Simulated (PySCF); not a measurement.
Molecule: SMILES FC(F)(F)Sc1cc[cH-]c1, [C6H4F3S]-.

Geometry (Å), atoms numbered from 1 in this order:
```xyz
14

F     2.4597    1.4139    0.1785
C     2.5934    0.0878   -0.0050
F     2.4835   -0.1102   -1.3306
F     3.8806   -0.1926    0.2997
S     1.4273   -0.9291    1.0027
C    -0.1310   -0.4171    0.4245
C    -0.8516   -1.0242   -0.6182
C    -2.0477   -0.3453   -0.7250
C    -2.0783    0.6678    0.2503
C    -0.9026    0.6229    0.9704
H    -0.5092   -1.8524   -1.2173
H    -2.8306   -0.5507   -1.4417
H    -2.8895    1.3652    0.4052
H    -0.6047    1.2635    1.7844
```

Total charge -1.

Frames of a GFN2-xTB Langevin trajectory at 300 K; GIAO PBE0/pcSseg-1 shieldings in PySCF 2.14.0 with density-fitted response routines, gas phase, non-relativistic; equivalent atoms averaged within each frame.

Chemical shifts δ = σref − σ; ¹⁹F (σ = 170.95 ppm) against CFCl3; TMS for ¹³C (σ = 186.93 ppm) and ¹H (σ = 31.72 ppm); ³³S (σ = 503.73 ppm) vs CS2, all at this level. The references are static minima.

**Question.** How do the shifts (ppm) fluctuate along the trajectory?

**Answer.** 
```tsv
time (fs)	F1/F3/F4	C2	C7/C10	C8/C9	C6	S5	H11/H14	H12/H13
optimised geometry	-67.9	145.0	116.6	108.2	86.6	115	6.02	5.72
250	-74.7	138.6	116.7	111.4	89.1	82	6.61	5.98
425	-46.4	145.8	113.8	116.9	88.6	63	5.76	6.27
625	-42.2	153.5	115.5	107.2	89.6	156	5.91	5.52
800	-58.8	146.8	121.4	114.5	89.8	137	5.89	6.51
1000	-52.4	150.6	118.6	114.2	92.8	235	5.85	6.24
mean of frames	-54.9	147.1	117.2	112.8	90.0	134	6.00	6.10
standard deviation	12.7	5.6	2.9	3.7	1.7	68	0.34	0.37
```

5 frames give an uncertainty of the mean of about the standard deviation over 2.2 at best, since frames this close in time may not be independent; classical motion lacks zero-point vibration, and the reference would need the same averaging.

Run times: 6 timed runs behind this (PBE0/pcSseg-1 NMR shielding; inputs of 14 atoms) took 24 to 52 s of wall time each (median 26 s), on one thread of Arm Neoverse V2 or Intel Xeon Platinum 8488C. The hosts were shared, so the times are rough.
